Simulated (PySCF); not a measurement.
**Computed structure and properties of Dy(NC)3**

System: Dy(NC)3 (singlet in the valence; each metal's 4f electrons, 9 of them, lie in its core potential, out of spins and levels); start: template (D3h). Method: PySCF 2.14.0, RKS PBE0, Dy lcecp-1-SVP with ECP55, N def2-SVP, C def2-SVP; non-relativistic Hamiltonian with scalar-relativistic core potentials where named; density fitting; no spin-orbit coupling.

Input of the relaxation:

```python
mol = gto.M(atom='''
Dy    -0.00000     0.00000     0.00000
N      2.33196     0.00004    -0.00000
C      3.51201     0.00005    -0.00000
N     -1.16601     2.01952    -0.00000
C     -1.75605     3.04146    -0.00000
N     -1.16595    -2.01955     0.00000
C     -1.75596    -3.04152     0.00000''',
    basis={'Dy': 'lcecp-1-SVP', 'N': 'def2-SVP', 'C': 'def2-SVP'},
    ecp={'Dy': 'lcecp-1-SVP'},
    charge=0, spin=0)
mf = dft.RKS(mol, xc='PBE0')
mf.grids.atom_grid = (50, 194)  # f atoms: unpruned, at least (60, 302)
mf = mf.density_fit()  # fitting sets: Dy AutoAux, N def2-universal-JKFIT, C def2-universal-JKFIT
mf.conv_tol = 1e-08; mf.max_cycle = 55
mf.kernel(dm0)  # dm0: converged density of the start geometry
# quasi-Newton relaxation in Cartesian coordinates to a largest gradient under 0.00045 Eh/bohr, steps kept in the point group
```

Run from Python with OMP_NUM_THREADS=2; the lines above give its settings. Where DIIS fails, smearing, a level shift and second-order steps follow.
It took 26 s on 2 threads of Arm Neoverse V1, with other jobs on the host, from the converged density of the start.

Course of the relaxation:

```tsv
step	energy above end (eV)	largest force component within the symmetry (eV/Å)
0	0.3825	2.388
1	0.1259	1.210
2	0.0054	0.266
3	0.0001	0.019
4	0.0000	0.002
```

Relaxed geometry (D3h):

```xyz
7

Dy    0.0000    0.0000    0.0000
N     2.1975    0.0000    0.0000
C     3.3846    0.0001    0.0000
N    -1.0988    1.9031    0.0000
C    -1.6923    2.9311    0.0000
N    -1.0987   -1.9031    0.0000
C    -1.6922   -2.9311    0.0000
```

```
    contact      Å
Dy1–N2 (NC)  2.198
Dy1–N4 (NC)  2.198
Dy1–N6 (NC)  2.198
```

On the finer grid (75, 302):

```
HOMO                                                          : -8.77 eV
LUMO                                                          : -3.50 eV
Dipole about the centre of mass                               : 0.00 D
Set of Mulliken populations of Dy1 outside the core potential : s 2.23, p 6.28, d 1.05, f 0.05
D3(BJ) dispersion energy (not in the energies)                : -0.175 eV
```

```tsv
atom	Mulliken (e)	Löwdin (e)	spin (e)
Dy1	1.38	0.88	0.00
N2	-0.36	-0.25	0.00
C3	-0.10	-0.04	0.00
N4	-0.36	-0.25	0.00
C5	-0.10	-0.04	0.00
N6	-0.36	-0.25	0.00
C7	-0.10	-0.04	0.00
```

The 4f levels lie in the core potential and are missing. Their spin isn't counted.

On the grid (50, 194), as all that follows. Harmonic modes: a minimum within the noise of the softest modes; lowest 6 cm⁻¹ (negative: unstable), highest 2154 cm⁻¹, zero-point energy 0.535 eV.

Taking off one NC (charge -1, singlet; the rest: singlet) in vacuum, both parts rigid, costs 9.04 eV; the small basis without counterpoise inflates it. Most of it is the attraction of opposite charges; other ways to part are cheaper, and one spin state was tried for the rest.

Rigid scan of NC along the line from its metal:

(distance to N2 (Å), energy (eV)): (1.90, 0.987), (2.00, 0.380), (2.10, 0.082), (2.20, 0.000), (2.30, 0.063), (2.40, 0.223), (2.60, 0.703), (2.90, 1.551), (3.30, 2.597), (3.80, 3.596)

One start shape was tried, so this needn't be the lowest isomer.

An lcecp potential fixes the number of 4f electrons, so in runs with it no electron can move into or out of that shell.
